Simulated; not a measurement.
Program: an electronic-structure code. Geometries: PBE0-D4/def2-TZVP. ΔE: electronic, gas phase. CCSD(T)/CBS is the MP2 limit (def2-TZVPP, def2-QZVPP) plus CCSD(T) − MP2 in def2-TZVPP, frozen cores. DFT in def2-TZVPP. B3LYP here is the variant with VWN-RPA as its local correlation; programs differ in this. One conformer a species, not always the lowest.

`B[Si@@H]1C[C@H]1F` + `C=CNC` → `BN(C)C=C` + `FC1C[SiH2]1`  (cleavage of the B–Si bond)

```json
{"level": "PBE-D4", "ΔE (kJ/mol)": "-136.2", "difference from CCSD(T)/CBS": "25.4"}
{"level": "r2SCAN-D4", "ΔE (kJ/mol)": "-143.8", "difference from CCSD(T)/CBS": "17.8"}
{"level": "PBE0-D4", "ΔE (kJ/mol)": "-146.4", "difference from CCSD(T)/CBS": "15.2"}
{"level": "B3LYP-D4", "ΔE (kJ/mol)": "-153.0", "difference from CCSD(T)/CBS": "8.6"}
{"level": "ωB97X-V", "ΔE (kJ/mol)": "-158.8", "difference from CCSD(T)/CBS": "2.8"}
{"level": "ωB97M-V", "ΔE (kJ/mol)": "-162.4", "difference from CCSD(T)/CBS": "-0.8"}
{"level": "B2PLYP", "ΔE (kJ/mol)": "-157.3", "difference from CCSD(T)/CBS": "4.3"}
{"level": "PBE", "ΔE (kJ/mol)": "-134.0", "difference from CCSD(T)/CBS": "27.6"}
{"level": "r2SCAN", "ΔE (kJ/mol)": "-143.2", "difference from CCSD(T)/CBS": "18.4"}
{"level": "PBE0", "ΔE (kJ/mol)": "-144.7", "difference from CCSD(T)/CBS": "16.9"}
{"level": "B3LYP", "ΔE (kJ/mol)": "-149.4", "difference from CCSD(T)/CBS": "12.2"}
{"level": "HF/def2-TZVPP", "ΔE (kJ/mol)": "-165.6", "difference from CCSD(T)/CBS": "-4.0"}
{"level": "MP2/def2-TZVPP", "ΔE (kJ/mol)": "-168.8", "difference from CCSD(T)/CBS": "-7.2"}
{"level": "SCS-MP2/def2-TZVPP", "ΔE (kJ/mol)": "-168.6", "difference from CCSD(T)/CBS": "-7.0"}
{"level": "CCSD/def2-TZVPP", "ΔE (kJ/mol)": "-163.4", "difference from CCSD(T)/CBS": "-1.8"}
{"level": "CCSD(T)/def2-TZVPP", "ΔE (kJ/mol)": "-161.5", "difference from CCSD(T)/CBS": "0.1"}
{"level": "HF/def2-QZVPP", "ΔE (kJ/mol)": "-166.3", "difference from CCSD(T)/CBS": "-4.7"}
{"level": "MP2/def2-QZVPP", "ΔE (kJ/mol)": "-169.1", "difference from CCSD(T)/CBS": "-7.5"}
{"level": "SCS-MP2/def2-QZVPP", "ΔE (kJ/mol)": "-168.8", "difference from CCSD(T)/CBS": "-7.2"}
{"level": "HF/CBS(def2)", "ΔE (kJ/mol)": "-166.4", "difference from CCSD(T)/CBS": "-4.8"}
{"level": "MP2/CBS(def2)", "ΔE (kJ/mol)": "-168.9", "difference from CCSD(T)/CBS": "-7.3"}
{"level": "CCSD/CBS(def2)", "ΔE (kJ/mol)": "-163.5", "difference from CCSD(T)/CBS": "-1.9"}
{"level": "CCSD(T)/CBS", "ΔE (kJ/mol)": "-161.6", "difference from CCSD(T)/CBS": "0"}
```

Largest T1 diagnostic among the species: 0.017.

From PBE to PBE0 (25 % exact exchange), in def2-TZVPP and without D4, ΔE moves by −10.7 kJ/mol. The D4 term adds −3.6 kJ/mol with B3LYP and −1.8 kJ/mol with PBE0; it sums over pairs of atoms, weighted by their polarisabilities, and B3LYP, whose exchange is more repulsive, gets the larger term.

CCSD(T)/CBS has its own doubt, a few kJ/mol and more with outer-core shells, so smaller differences from it don't rank the levels.

Wall times of runs on species here (9 to 13 atoms): PBE-D4/def2-TZVPP single point (4 runs), 2.2 to 2.9 s each; B3LYP-D4/def2-TZVPP single point (4 runs), 4.1 to 4.5 s each; wB97X-V/def2-TZVPP single point (4 runs), 4.9 to 8.5 s each; wB97M-V/def2-TZVPP single point (4 runs), 7.5 to 12 s each; PBE0-D4/def2-TZVP relaxation (4 runs), 15 to 36 s each; PBE0-D4/def2-TZVP vibrational analysis (3 runs), 2 to 2.3 min each. They ran on 2 to 4 threads of Arm Neoverse V1 or Intel Xeon Platinum 8488C (where recorded). Some hosts were shared, so the times are rough. The program was a development build.
